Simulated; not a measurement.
Kinetic energies: the exact non-interacting value of the Kohn-Sham orbitals and orbital-free approximations, as 100 (|E| - |E exact|)/|E exact|, negative where the magnitude is too small. Species: Sb4+ [Kr] 4d10 5s1; Ir4+ [Xe] 4f14 5d5. Calculated with a radial shooting solver on a logarithmic mesh with Libxc functionals: non-relativistic Kohn-Sham, exchange-only PBE, spin-polarised, spherical densities, point nucleus. Every spin shell is full or empty, so the densities are truly spherical. Functionals are evaluated on that one density, not self-consistently.

functional          Sb4+     Ir4+
exact (hartree)  6309.46  16801.8
Thomas-Fermi       -5.26    -4.70
TF + vW/9          -0.67    -0.71
TF + vW/5          +3.00    +2.48
LC94               +0.07    0.00
APBEK              +0.12    +0.03
revAPBEK           +0.30    +0.17
Perdew 92          -0.66    -0.70
Thakkar            -0.57    -0.79
Pearson            -0.91    -0.87
LKT               +19.07   +16.14
PG1               +14.98   +12.58
DePristo-Kress     -0.09    -0.22
Ernzerhof          -0.39    -0.49

Timing: of two timed runs behind this, the shorter needed 0.29 s of wall time and the longer 0.39 s, on one thread (processor not recorded).
